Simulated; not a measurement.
**Cost against result**

Saddle point of CH5Cl3Si, closed shell (SiHCl₃ ([Cl][SiH]([Cl])[Cl]) + CH₄ → CH₃Cl₃Si ([CH3][Si]([Cl])([Cl])[Cl]) + H₂; bonds formed: Si1–C7, H2–H6; bonds broken: Si1–H2, H6–C7), PBE0-D4/def2-TZVP structure:

Si1  (-0.602, 0.707, -0.032)
H2  (-1.504, -0.582, -0.437)
Cl3  (-1.003, 1.436, -1.907)
Cl4  (-1.827, 0.910, 1.600)
Cl5  (0.846, 2.126, 0.522)
H6  (-0.412, -0.876, -0.227)
C7  (0.890, -0.797, 0.086)
H8  (1.609, -0.391, -0.623)
H9  (0.796, -1.877, -0.101)
H10  (1.207, -0.656, 1.118)
(Å)

Barriers are electronic and count from the start structure reached by relaxing down the imaginary mode.

Program: an electronic-structure code. Basis: as named in each row. Cores are frozen in the correlated methods. B3LYP uses VWN-RPA correlation. Extrapolation: Hartree–Fock as exp(−7.88 √X), correlation as X^−2.97.

Times are rough, for one single point on 8 threads of a shared host (Intel Xeon).

The estimate by CCSD(T) at an estimated basis limit (MP2 extrapolated from triple and quadruple zeta, plus CCSD(T) − MP2 in triple zeta) is 3.334 eV.

```csv
method,basis,time (s),barrier (eV),method less estimate
HF,STO-3G,under 1,6.692,3.358
PBE-D4,STO-3G,under 1,4.548,1.215
SPW92,def2-SVP,1,2.491,-0.842
PBE-D4,def2-SVP,2,2.908,-0.426
B3LYP-D4,6-31G,2,3.895,0.561
PBE0-D4,def2-SVP,2,3.103,-0.230
SPW92,def2-TZVPP,3,2.463,-0.870
BLYP-D4,def2-TZVPP,5,3.221,-0.113
wB97M-V,def2-SVP,6,3.272,-0.062
CCSD(T),def2-SVP,6,3.636,0.302
PBE-D4,def2-TZVPP,6,2.894,-0.440
r2SCAN-D4,def2-TZVPP,8,3.054,-0.280
B97M-V,def2-TZVPP,10,3.182,-0.151
B3LYP-D4,def2-TZVPP,10,3.347,0.013
r2SCAN0-D4,def2-TZVPP,10,3.182,-0.152
BHLYP-D4,def2-TZVPP,10,3.585,0.252
CAM-B3LYP-D4,def2-TZVPP,10,3.413,0.080
PBE0-D4,def2-TZVPP,11,3.076,-0.258
RPA on PBE,def2-TZVPP,12,3.421,0.087
wB97M-V,def2-TZVPP,14,3.282,-0.052
B2PLYP,def2-TZVPP,14,3.434,0.101
wB97X-V,def2-TZVPP,16,3.344,0.011
PBE-QIDH,def2-TZVPP,16,3.243,-0.090
MP2,def2-QZVPP,28,3.271,-0.063
CCSD(T),def2-TZVPP,150,3.397,0.063
```

All methods are single points on the PBE0-D4 structures.

No T1 diagnostic of these runs exceeds 0.010.

Labels in which every atom is bracketed show which atoms are joined, not bond orders.
